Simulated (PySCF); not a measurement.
Species: C₉H₆O.
Bonds: C1–C2 (triple), C2–C3, C3–O4 (double), C3–C5, C5–C6 (aromatic), C6–C7 (aromatic), C7–C8 (aromatic), C8–C9 (aromatic), C9–C10 (aromatic), C5–C10 (aromatic). Hydrogens: H11 on C1; H12 on C6; H13 on C7; H14 on C8; H15 on C9; H16 on C10.

The same species was optimised twice, with GFN2-xTB and with PBE0-D3(BJ)/def2-SVP (PySCF), and the same property calculations (PySCF, gas phase) were run on both structures.

```tsv
coordinate	GFN2-xTB	PBE0-D3(BJ)/def2-SVP	change
C2–C3 (Å)	1.443	1.461	+0.018
C1≡C2 (Å)	1.201	1.212	+0.011
C7–C8 (Å)	1.387	1.397	+0.010
C9–C10 (Å)	1.382	1.392	+0.010
C6–C7 (Å)	1.381	1.389	+0.008
C8–C9 (Å)	1.386	1.394	+0.008
C3–C5 (Å)	1.482	1.488	+0.006
C5–C6 (Å)	1.395	1.401	+0.006
C5–C10 (Å)	1.394	1.399	+0.005
C3=O4 (Å)	1.213	1.212	-0.001
C1–C2–C3 (°)	175.3	177.9	+2.6
C2–C3–C5 (°)	115.3	117.2	+1.9
C2–C3–O4 (°)	121.3	120.1	-1.2
O4–C3–C5 (°)	123.4	122.6	-0.8
C3–C5–C6 (°)	118.4	117.9	-0.5
C8–C9–C10 (°)	120.2	120.0	-0.2
C6–C5–C10 (°)	119.6	119.9	+0.3
C3–C5–C10 (°)	122.0	122.2	+0.2
C2–C3–C5–C6 (°)	180	178	-2
```

Rotational constants: A = 2955, B = 986.0, C = 739.3 MHz (GFN2-xTB) against A = 2938, B = 967.0, C = 727.6 MHz (PBE0-D3(BJ)/def2-SVP).

On the GFN2-xTB structure: HOMO (eV) -7.78 [PBE0/pcSseg-1]; LUMO (eV) -2.33 [PBE0/pcSseg-1]; dipole (D) 3.46 [PBE0/pcSseg-1]; GIAO shielding of C1 (ppm) 97.4 [PBE0/pcSseg-1]; GIAO shielding of C2 (ppm) 102.5 [PBE0/pcSseg-1]; GIAO shielding of C3 (ppm) 6.3 [PBE0/pcSseg-1]; GIAO shielding of O4 (ppm) -315.8 [PBE0/pcSseg-1]; GIAO shielding of C5 (ppm) 45.2 [PBE0/pcSseg-1]; GIAO shielding of C6/C10 (mean) (ppm) 50.2 [PBE0/pcSseg-1]; GIAO shielding of C7/C9 (mean) (ppm) 53.0 [PBE0/pcSseg-1]; GIAO shielding of C8 (ppm) 46.5 [PBE0/pcSseg-1].

**Question.** What do these properties become on the PBE0-D3(BJ)/def2-SVP structure?

**Answer.** 
```tsv
property	level	on GFN2-xTB	on PBE0-D3(BJ)/def2-SVP	change
HOMO (eV)	PBE0/pcSseg-1	-7.78	-7.76	+0.02
LUMO (eV)	PBE0/pcSseg-1	-2.33	-2.33	0.00
dipole (D)	PBE0/pcSseg-1	3.46	3.40	-0.06
energy, GFN2-xTB geometry as zero (kcal/mol)	PBE0/pcSseg-1	0.0	-0.4	-0.4
GIAO shielding of C1 (ppm)	PBE0/pcSseg-1	97.4	97.6	+0.2
GIAO shielding of C2 (ppm)	PBE0/pcSseg-1	102.5	102.0	-0.5
GIAO shielding of C3 (ppm)	PBE0/pcSseg-1	6.3	6.0	-0.3
GIAO shielding of O4 (ppm)	PBE0/pcSseg-1	-315.8	-317.3	-1.5
GIAO shielding of C5 (ppm)	PBE0/pcSseg-1	45.2	44.1	-1.1
GIAO shielding of C6/C10 (mean) (ppm)	PBE0/pcSseg-1	50.2	48.3	-1.9
GIAO shielding of C7/C9 (mean) (ppm)	PBE0/pcSseg-1	53.0	50.7	-2.3
GIAO shielding of C8 (ppm)	PBE0/pcSseg-1	46.5	44.1	-2.4
```

The heavy atoms differ by 0.030 Å rms after alignment. Among bonds between heavy atoms C2–C3 changes most (+0.018 Å). Changes are differences of the printed values. Neither structure is proved a minimum here.

Shape of the structure used: `[CH:1]#[C:2][C:3](=[O:4])[c:5]1[cH:6][cH:7][cH:8][cH:9][cH:10]1`: C2–C3–C5–C6 178°.

Wall times with 16 atoms in the input: PBE0/pcSseg-1 NMR shielding (2 runs), 27 to 48 s each; PBE0-D3(BJ)/def2-SVP geometry optimisation, 78 s. They ran on one thread of Intel Xeon Platinum 8559C (where recorded). This isn't a like-for-like benchmark. Some hosts were shared with other jobs, which can slow a run.
